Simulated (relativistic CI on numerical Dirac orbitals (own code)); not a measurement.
These numbers are calculated, not measured: Dirac-Coulomb-Breit CI, orbitals from a KLI potential per configuration, model QED (radiative potential, 1s self-energy scaled to tabulated hydrogen-like ionisation energies up to Z = 110 and extrapolated), unscaled Slater integrals (own radial code, finite nucleus).

CI space (outside the closed core [Kr] 4d10): 4f¹⁴5s²5p⁵, 4f¹⁴5s²5p⁴5d, 4f¹⁴5s5p⁶, 4f¹⁴5s²5p⁴5f, 4f¹⁴5s5p⁵5d, 4f¹⁴5s²5p⁴5g, 4f¹⁴5s5p⁵5f, 4f¹⁴5s²5p³5d5f, 4f¹⁴5s²5p⁴6s, 4f¹⁴5s5p⁵5g, 4f¹³5s²5p⁶, 4f¹⁴5s5p⁴5d², 4f¹⁴5p⁶5d, 4f¹⁴5s²5p⁴6p, 4f¹⁴5p⁶5f, 4f¹⁴5s²5p³5f6s, 4f¹⁴5s5p⁴5d6s, 4f¹⁴5s²5p⁴6d, 4f¹⁴5p⁶6s, 4f¹⁴5s5p⁵6s, 4f¹³5s²5p⁵5d, 4f¹⁴5s²5p³5f5g, 4f¹⁴5s5p⁴5d5g, 4f¹⁴5p⁶5g, 4f¹⁴5p⁵5d², 4f¹⁴5p⁴5d³, 4f¹⁴5p⁴5d²5f, 4f¹⁴5p⁴5d²5g, 4f¹⁴5s²5p³5d6s, 4f¹⁴5s²5p²5d²6s, 4f¹⁴5s²5p²5d5f6s, 4f¹⁴5s5p³5d²6s, 4f¹⁴5s²5p²5d5g6s, 4f¹⁴5s5p³5d5f6s, 4f¹⁴5s²5p³6s², 4f¹⁴5s²5p²5d6s², 4f¹⁴5s²5p²5f6s², 4f¹⁴5s5p³5d6s², 4f¹⁴5s²5p²5g6s², 4f¹⁴5s5p³5f6s². Double excitations out of closed p, d and f shells are left out; levels of such configurations are missing from the list, as are those of other unlisted configurations, and high levels can miss mixing partners. These lack a partner that the ground configuration has and come out too high: 4f¹⁴5s²5p⁴6s, 4f¹³5s²5p⁶, 4f¹⁴5s²5p⁴6p, 4f¹⁴5s²5p⁴6d, 4f¹³5s²5p⁵5d.

At this charge energies of transitions that change n are usually good to better than 1 %, and those within a shell (Δn = 0) to a few per cent.

Outline of the computed level scheme of Lv L. Lowest level of each configuration: 4f¹⁴5s²5p⁵ ²P°3/2 at 0.000 eV; 4f¹⁴5s²5p⁴5d ⁴D3/2 at 175.467 eV; 4f¹⁴5s5p⁶ ²S1/2 at 462.926 eV; 4f¹⁴5s²5p⁴5f ²F°5/2 at 462.932 eV; 4f¹⁴5s²5p⁴6s ⁴P5/2 at 582.316 eV; 4f¹⁴5s²5p³5d5f ⁴I9/2 at 635.519 eV.

Some strong electric-dipole decays among the lowest 45 levels: 4f¹⁴5s²5p⁴5d ²P1/2 → 4f¹⁴5s²5p⁵ ²P°3/2 (1.7e+13 s⁻¹); 4f¹⁴5s²5p⁴5d ²D5/2 → 4f¹⁴5s²5p⁵ ²P°3/2 (1.3e+13 s⁻¹); 4f¹⁴5s²5p⁴5d ²P3/2 → 4f¹⁴5s²5p⁵ ²P°3/2 (1.2e+13 s⁻¹); 4f¹⁴5s²5p⁴6s ²P3/2 → 4f¹⁴5s²5p⁵ ²P°3/2 (1.2e+13 s⁻¹); 4f¹⁴5s5p⁶ ²S1/2 → 4f¹⁴5s²5p⁵ ²P°3/2 (6.7e+12 s⁻¹); 4f¹⁴5s²5p⁴6s ²S1/2 → 4f¹⁴5s²5p⁵ ²P°3/2 (5.7e+12 s⁻¹); 4f¹⁴5s²5p⁴5d ²P1/2 → 4f¹⁴5s²5p⁵ ²P°1/2 (3.3e+12 s⁻¹); 4f¹⁴5s²5p⁴5d ²D3/2 → 4f¹⁴5s²5p⁵ ²P°1/2 (3.0e+12 s⁻¹).

LS names give the leading component of a level, which can be under half, so a name can repeat, a term be missing and a line seem to break the LS rules.

Time and hardware: the calculation behind this took 11 s of wall time on one thread of Arm Neoverse V2. The host was shared, so the time is rough.
